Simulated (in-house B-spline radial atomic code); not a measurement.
What moves the levels of Rn ([Xe] 4f14 5d10 6s2 6p6)? Level of theory: Dirac-Hartree-Fock, average of configuration, Fermi nucleus of rms radius 5.6915 fm; calculated with a B-spline radial code for spherical atoms.

Baseline run (computed): total energy -23601.8734 hartree, 1s1/2 at -3641.105 hartree, 6p3/2 at -10.45 eV with <r> = 2.582 bohr.

Scaling the speed of light c (a factor of 100 is close to the non-relativistic limit):

```csv
c/c0,ΔE (hartree),6p3/2 level (eV),6p3/2 <r> (bohr)
0.9,-546.83,-10.0865,2.602
0.98,-90.877,-10.3888,2.585
1.02,83.732,-10.5067,2.58
3,1576.9,-11.537,2.545
100,1735.9,-11.6468,2.543
```

Changing the nucleus:

| nucleus | ΔE (eV) |
| --- | --- |
| Gaussian nucleus of rms radius 5.6915 fm | -2.25 |
| uniform spherical nucleus of rms radius 5.6915 fm | 0.481 |
| Gaussian nucleus of rms radius 0.01 fm | -254 |
| Fermi nucleus of rms radius 5.5777 fm | -7.77 |
| Fermi nucleus of rms radius 5.8053 fm | 7.85 |

A larger nucleus binds the electrons less, roughly as the density at the nucleus times the change of the nuclear <r²>. At equal rms radius the shape enters only through higher moments. A radius of 0.01 fm is nearly a point.

(1) The nuclear charge is raised by 0.1. What does the Hellmann-Feynman theorem predict for the energy, and what is found?

Results:

(1) dE/dZ ≈ -Σ<1/r>, which is -699.237 at the start and -700.594 at the end; their mean times 0.1 is -69.992 hartree, and the two runs differ by -69.983 hartree.

Run times: 12 timed runs behind this took 1.2 to 4 s of wall time each (median 1.9 s), on one thread (processor not recorded).
